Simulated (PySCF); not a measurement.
Members of one series of related molecules.

All values: B3LYP/def2-SVPD (PySCF) at PBE0-D3(BJ)/def2-SVP geometries, gas phase, one conformer each. Core orbitals are frozen in the response; Δα² is half the sum of the squared differences of the principal polarisabilities.

(1) Rank by vertical ionisation energy (ΔSCF), highest first.
A. `CP(CP)c1ccco1`
B. `CP(CP)CCC#N`
C. `P(C)(CC(C)=O)CP`

(2) Rank by dipole moment, lowest first.
A. `[OH:1][CH2:2][P:3]([CH2:4][PH2:5])[CH:6]1[CH2:7][CH2:8]1` with H–O1–C2–P3 -58°, O1–C2–P3–C4 -70°, C2–P3–C4–P5 176°, P3–C4–P5–H -165° and -70°, C2–P3–C6–C7 -96°
B. `[CH3:1][P:2]([CH2:3][PH2:4])[c:5]1[cH:6][cH:7][s:8][cH:9]1` with C1–P2–C3–P4 -170°, P2–C3–P4–H -41° and 53°, C1–P2–C5–C6 48°
C. `[CH3:1][P:2]([CH2:3][PH2:4])[CH2:5][CH2:6][C:7]#[N:8]` with C1–P2–C3–P4 176°, P2–C3–P4–H 170° and 75°, C1–P2–C5–C6 81°, P2–C5–C6–C7 180°
D. `[CH3:1][P:2]([CH2:3][PH2:4])[c:5]1[cH:6][cH:7][cH:8][o:9]1` with C1–P2–C3–P4 -172°, P2–C3–P4–H -42° and 52°, C1–P2–C5–C6 9°
E. `[CH3:1][C:2](=[O:3])[CH2:4][P:5]([CH3:6])[CH2:7][PH2:8]` with C1–C2–C4–P5 -154°, C2–C4–P5–C6 167°, C4–P5–C7–P8 60°, P5–C7–P8–H 64° and 159°

(3) Rank by HOMO energy, lowest first.
A. `CC(=O)CP(C)CP`
B. `CP(CP)CCC#N`
C. `CP(CP)c1ccco1`

Answers

(1) B (8.86 eV), C (8.41 eV), A (7.99 eV).

(2) A (1.24 D), B (1.68 D), D (2.09 D), E (3.58 D), C (4.86 D).

(3) B (-6.85 eV), A (-6.45 eV), C (-6.19 eV).

All values together:

| SMILES | formula | μ (D) | HOMO (eV) | LUMO (eV) | α (Å³) | Δα (Å³) | electrons | α per electron (Å³) | ΔSCF removal energy (eV) |
| --- | --- | --- | --- | --- | --- | --- | --- | --- | --- |
| CP(CP)c1ccsc1 | C6H10P2S | 1.68 | -6.54 | -0.87 | 20.97 | 5.83 | 92 | 0.228 | 8.41 |
| OCP(CP)C1CC1 | C5H12OP2 | 1.24 | -6.56 | -0.07 | 17.55 | 4.71 | 80 | 0.219 | 8.49 |
| CP(CP)c1ccco1 | C6H10OP2 | 2.09 | -6.19 | -0.56 | 18.85 | 6.44 | 84 | 0.224 | 7.99 |
| CC(=O)CP(C)CP | C5H12OP2 | 3.58 | -6.45 | -0.89 | 17.65 | 5.00 | 80 | 0.221 | 8.41 |
| CP(CP)CCC#N | C5H11NP2 | 4.86 | -6.85 | -0.21 | 17.73 | 5.61 | 78 | 0.227 | 8.86 |

Conformers: `[CH3:1][P:2]([CH2:3][PH2:4])[c:5]1[cH:6][cH:7][s:8][cH:9]1` with C1–P2–C3–P4 -170°, P2–C3–P4–H -41° and 53°, C1–P2–C5–C6 48°; `[OH:1][CH2:2][P:3]([CH2:4][PH2:5])[CH:6]1[CH2:7][CH2:8]1` with H–O1–C2–P3 -58°, O1–C2–P3–C4 -70°, C2–P3–C4–P5 176°, P3–C4–P5–H -165° and -70°, C2–P3–C6–C7 -96°; `[CH3:1][P:2]([CH2:3][PH2:4])[c:5]1[cH:6][cH:7][cH:8][o:9]1` with C1–P2–C3–P4 -172°, P2–C3–P4–H -42° and 52°, C1–P2–C5–C6 9°; `[CH3:1][C:2](=[O:3])[CH2:4][P:5]([CH3:6])[CH2:7][PH2:8]` with C1–C2–C4–P5 -154°, C2–C4–P5–C6 167°, C4–P5–C7–P8 60°, P5–C7–P8–H 64° and 159°; `[CH3:1][P:2]([CH2:3][PH2:4])[CH2:5][CH2:6][C:7]#[N:8]` with C1–P2–C3–P4 176°, P2–C3–P4–H 170° and 75°, C1–P2–C5–C6 81°, P2–C5–C6–C7 180°.

**Question.** By how much does the ΔSCF value exceed −ε(HOMO) over the species that have both?

**Answer.** By 1.80 to 2.01 eV, 1.91 eV on average, over 5 species.

Timing: 5 timed runs behind this (TDDFT B3LYP/def2-SVPD; inputs of 19 to 20 atoms) needed 4.2 to 13 min of wall time each (median 7.2 min), on one thread of various Arm Neoverse processors. The hosts were shared with other jobs, which can slow a run.
